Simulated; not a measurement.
Spin polarisation of the 5f2 shell in Pa. Start: [Rn] 5f(up 1, down 1) 6d(up 0.5, down 0.5) 7s2; electrons of 5f are moved from spin down to spin up, other shells keep equal spins. All-electron calculation, scalar-relativistic Kohn-Sham, BLYP, spin-polarised, spherical densities, point nucleus. Program: a radial shooting solver on a logarithmic mesh with Libxc functionals.

| moment (Bohr magnetons) | E - E(0) (eV) | e(5f up) (eV) | e(5f down) (eV) | 6d down minus up (eV) |
|---|---|---|---|---|
| 0 | 0.000 | -2.117 | -2.117 | 0.000 |
| 0.5 | -0.030 | -2.231 | -1.994 | 0.078 |
| 1 | -0.119 | -2.335 | -1.862 | 0.157 |
| 1.5 | -0.267 | -2.429 | -1.720 | 0.235 |
| 2 | -0.474 | -2.512 | -1.570 | 0.312 |

At moment 2 the spin-polarisation energy is -0.474 eV and the 5f exchange splitting 0.942 eV, that is 0.471 eV per Bohr magneton; E = -I m^2/4 would give I = 0.474 eV.

Cost: 5 timed runs behind this needed 0.49 to 0.65 s of wall time each (median 0.58 s), on one thread (processor not recorded).
